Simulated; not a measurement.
Reactions of C2H5FGeO (`[CH3][GeH]([F])[CH]=O`).

Calculated with an electronic-structure code (gas phase, PBE0-D4/def2-TZVP geometries, no zero-point term in ΔE). CCSD(T)/CBS adds triple-zeta CCSD(T) − MP2 to the extrapolated MP2 energy (def2 sets, frozen cores). This one scheme is used for every species. DFT in def2-TZVPP. B3LYP here is the variant with VWN-RPA as its local correlation; programs differ in this. For Ge, Se outer-core shells are correlated without core-valence functions, which leaves a few kJ/mol of doubt a bond. Scalar relativity is left out up to krypton. One conformer a species, not always the lowest.

```csv
reaction,CCSD(T)/CBS(def2) (kJ/mol)
`[CH3][GeH]([F])[CH]=O` → `O[C]1(F)[CH2][GeH2]1`,212
`[CH3][GeH]([F])[CH]=O` + NH₃ → `[CH3][GeH]([NH2])[CH]=O` + H–F,?
`[CH3][GeH]([F])[CH]=O` → `F[CH2][GeH]1[CH2][O]1`,206
`[CH3][GeH]([F])[CH]=O` + `N=C=O` → `[CH3][GeH]([F])[N]=C=O` + `C=O`,-82
`[CH3][GeH]([F])[CH]=O` + HCl → `[CH3][GeH]([Cl])[CH]=O` + H–F,?
`[CH3][GeH]([F])[CH]=O` → `O=CF` + `[CH3][GeH]`,201
`[CH3][GeH]([F])[CH]=O` + `[GeH3][SeH]` → `O=C[Se][GeH3]` + `[CH3][GeH2][F]`,-31
`[CH3][GeH]([F])[CH]=O` + H₂O → `[CH3][GeH]([OH])[F]` + `C=O`,?
`[CH3][GeH]([F])[CH]=O` + `F[SiH2][SiH2]F` → `[CH3][GeH]([F])[SiH2]F` + `O=C[SiH2]F`,-20
`[CH3][GeH]([F])[CH]=O` → `[F][GeH]1[CH2]C[O]1`,-39
```

Q: Fill in the missing values. (An estimate is asked.)

A: the program gave: `[CH3][GeH]([F])[CH]=O` + NH₃ → `[CH3][GeH]([NH2])[CH]=O` + H–F: +55.6 kJ/mol; `[CH3][GeH]([F])[CH]=O` + HCl → `[CH3][GeH]([Cl])[CH]=O` + H–F: -21.3 kJ/mol; `[CH3][GeH]([F])[CH]=O` + H₂O → `[CH3][GeH]([OH])[F]` + `C=O`: -67.2 kJ/mol.

Largest T1 diagnostic: 0.018, for `N=C=O`.

Wall times of runs on species here (2 to 12 atoms): PBE0-D4/def2-TZVPP single point (22 runs), 0.15 to 8.6 s each on 2 to 4 threads; CCSD(T)/def2-TZVPP single point (22 runs), 0.25 s to 7 min each on 2 to 4 threads, plus one NVIDIA H100 GPU for 2 of the runs. They ran on various AMD EPYC, Arm Neoverse and Intel Xeon processors (where recorded). Some hosts and some GPUs were shared, so the times are rough. The program was a development build.
